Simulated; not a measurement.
Input:

```yaml
crystal:
  periodic: [false, false, false]
  atoms:
    - { symbol: In, position_ang: [0.0, 0.0, 0.0] }
    - { symbol: Cl, position_ang: [0.0, 0.0, 2.79] }
    - { symbol: Cl, position_ang: [2.113, 0.0, -1.22] }
    - { symbol: O, position_ang: [-1.7233, 0.0, -0.995] }
    - { symbol: H, position_ang: [-2.233, -0.8467, -0.7865] }
    - { symbol: "N", position_ang: [0.5111, -2.2487, 0.7662] }
    - { symbol: H, position_ang: [-0.056, -3.0711, 0.4118] }
    - { symbol: Si, position_ang: [1.8676, -2.5208, 1.9487] }
    - { symbol: H, position_ang: [2.2106, -3.9397, 1.9788] }
    - { symbol: H, position_ang: [3.0354, -1.7472, 1.5371] }
    - { symbol: H, position_ang: [1.4466, -2.0942, 3.28] }
    - { symbol: H, position_ang: [0.3499, -1.5395, 2.0024] }
basis:
  gaussian: { orbitals: def2-SVP }
hamiltonian:
  xc: b3lyp
relax:
  f_tol: 0.15
  max_steps: 25
  restrain:
    - { distance: [0, 5], at: 3.33, k: 30.0 }
    - { distance: [11, 1], at: 2.57, k: 30.0 }
    - { distance: [0, 1], at: 2.44, k: 30.0 }
    - { distance: [11, 5], at: 1.06, k: 30.0 }
output:
  orbitals: {}
```

Run as:

```bash
$ dft run input.yaml --threads 4 --pin off --max-ram 5120MiB --backend cpu --events-out ev --progress --plain --runs-dir out
```

Hardware: 4 threads of Arm Neoverse V1 (shared host).

Question: Roughly how long does this run take, and how much memory?

Answer: 70 s, with a peak of 0.42 GiB, for 19 ionic steps.
